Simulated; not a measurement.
Isoelectronic series with 86 electrons, all held in the configuration [Rn], which need not be the ground one along the series. Method: Dirac Kohn-Sham, BLYP, spin-unpolarised, spherical densities, finite nucleus; Fermi nuclear charge, rms radius of each element as measured or else 0.836 A^(1/3) + 0.57 fm; computed with a radial shooting solver on a logarithmic mesh with Libxc functionals. Total energies (hartree) and orbital eigenvalues (hartree):

ion	E (hartree)	6p3/2	6p1/2
Rn	-23613.1490	-0.24339	-0.37431
Fr+	-24319.4261	-0.58756	-0.75733
Ra2+	-25039.3600	-0.98830	-1.20071
Ac3+	-25773.4311	-1.43756	-1.69649
Th4+	-26520.9960	-1.93086	-2.24037
Pa5+	-27283.5612	-2.46528	-2.82966
U6+	-28059.5846	-3.03885	-3.46257
Np7+	-28851.4999	-3.65002	-4.13787
Pu8+	-29657.0185	-4.29772	-4.85466
Am9+	-30478.3903	-4.98100	-5.61235
Cm10+	-31315.8291	-5.69915	-6.41050
Bk11+	-32168.4386	-6.45160	-7.24883
Cf12+	-33036.8175	-7.23786	-8.12719
Es13+	-33921.6318	-8.05752	-9.04551
Fm14+	-34822.7821	-8.91024	-10.00382
Md15+	-35741.1090	-9.79570	-11.00222
No16+	-36676.7253	-10.71368	-12.04088
Lr17+	-37629.4807	-11.66397	-13.12000
Rf18+	-38600.7629	-12.64635	-14.23990
Db19+	-39590.5120	-13.66069	-15.40090
Sg20+	-40599.1676	-14.70684	-16.60340
Bh21+	-41627.1948	-15.78469	-17.84783
Hs22+	-42675.3652	-16.89413	-19.13471

Timing: 23 timed runs behind this took 0.23 to 0.25 s of wall time each (median 0.24 s), on one thread (processor not recorded).
